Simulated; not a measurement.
A set of 12 reactions (ligand exchange), with CCSD(T)/CBS values in kJ/mol:

```tsv
reaction	ΔE
`CO[SiH](F)OC` + HI → `CO[SiH](I)OC` + H–F	58.0
`[NH2][W]([OH])(=[S])=[S]` + NH₃ → `[NH2][W]([NH2])(=[S])=[S]` + H₂O	21.8
`CB(F)C(O)S` + `C[SeH]` → `C[Se]B(C)F` + `OCS`	-60.7
`C[SiH](F)PN` + `[SiH3]S` → `NPS[SiH3]` + `C[SiH2]F`	-25.2
`OBS` + NH₃ → `NBO` + H₂S	-42.1
`B[SiH2]C=N` + HCl → `B[SiH2]Cl` + `C=N`	-104.9
`[NH2][GeH2][F]` + `BO` → `B[O][GeH2][F]` + NH₃	-14.6
`[SiH3][S][AlH][SH]` + CH₃OH → `C[O][AlH][S][SiH3]` + H₂S	-17.8
`O[SiH2]N[SiH](O)O` + `CN[SiH2]F` → `CN([SiH2]O)[SiH2]F` + `N[SiH](O)O`	8.6
`BC(=C)O[SiH2]F` + `OC(O)F` → `OC(F)O[SiH2]F` + `BC(=C)O`	-11.3
`OB(Cl)C[SiH3]` + HCl → `OB(Cl)Cl` + `C[SiH3]`	-53.9
`OB(O)[Te]C(F)(F)F` + `CCS` → `CCSB(O)O` + `FC(F)(F)[TeH]`	-11.9
```

Calculated with an electronic-structure code (gas phase, PBE0-D4/def2-TZVP geometries, no zero-point term in ΔE). CCSD(T)/CBS adds triple-zeta CCSD(T) − MP2 to the extrapolated MP2 energy (def2 sets, frozen cores). This one scheme is used for every species. Functionals use def2-TZVPP. B3LYP here is the variant with VWN-RPA as its local correlation; programs differ in this. def2 core potentials past Kr. For Ge, I, Se, Te, W outer-core shells are correlated without core-valence functions, which leaves a few kJ/mol of doubt a bond. Scalar relativity is left out up to krypton. Each species was taken in one conformer, which may not be the lowest. Close contacts that the SMILES don't draw, and that count in the energies: S···B 2.43 Å in `CB(F)C(O)S`.

Give the mean, mean absolute and largest difference (level minus CCSD(T)/CBS, kJ/mol) for: PBE-D4, PBE0-D4, B3LYP-D4, ωB97X-V, ωB97M-V, B2PLYP, PBE, PBE0, B3LYP, MP2/def2-TZVPP, CCSD(T)/def2-TZVPP, HF/def2-QZVPP, HF/CBS(def2), CCSD/CBS(def2). (Best estimate.)

The calculation gave: 
```
             level  mean  mean absolute  largest
            PBE-D4   2.8            5.4     10.7
           PBE0-D4   1.7            3.6      7.1
          B3LYP-D4   0.7            3.9      8.5
           ωB97X-V   1.2            3.9     10.1
           ωB97M-V   1.1            3.6      8.9
            B2PLYP   0.3            4.4     15.1
               PBE   3.1            5.5      9.4
              PBE0   2.0            3.9      7.7
             B3LYP   1.1            6.1     21.6
    MP2/def2-TZVPP  -1.4            1.7     -4.4
CCSD(T)/def2-TZVPP   1.2            2.6     10.4
     HF/def2-QZVPP  -1.9           10.1     35.4
      HF/CBS(def2)  -1.9           10.1     35.7
    CCSD/CBS(def2)  -0.3            1.7      5.2
```

The largest T1 diagnostic in the set is 0.022, for `[NH2][W]([OH])(=[S])=[S]` (customary mark 0.02).

CCSD(T)/CBS is a level of theory with its own doubt, and the functionals carry their triple-zeta basis error, so these figures describe this set and don't rank the functionals.

Wall-clock times of runs on species here (2 to 14 atoms): PBE-D4/def2-TZVPP single point (44 runs), 0.2 to 14 s each on 2 to 4 threads, plus one NVIDIA H100 GPU for 6 of the runs; B97M-V/def2-TZVPP single point (35 runs), 0.45 to 30 s each on 2 to 4 threads, plus one NVIDIA H100 GPU for 2 of the runs; MP2/def2-QZVPP single point (30 runs), 3.6 to 74 s each on 2 to 4 threads, plus one NVIDIA H100 GPU for 6 of the runs; PBE0-D4/def2-TZVP vibrational analysis (34 runs), 0.8 s to 6.5 min each on 2 to 4 threads, plus one NVIDIA H100 GPU for one of the runs. They ran on various AMD EPYC, Arm Neoverse and Intel Xeon processors (where recorded). Some hosts and some GPUs were shared with other jobs. The program was a development build.
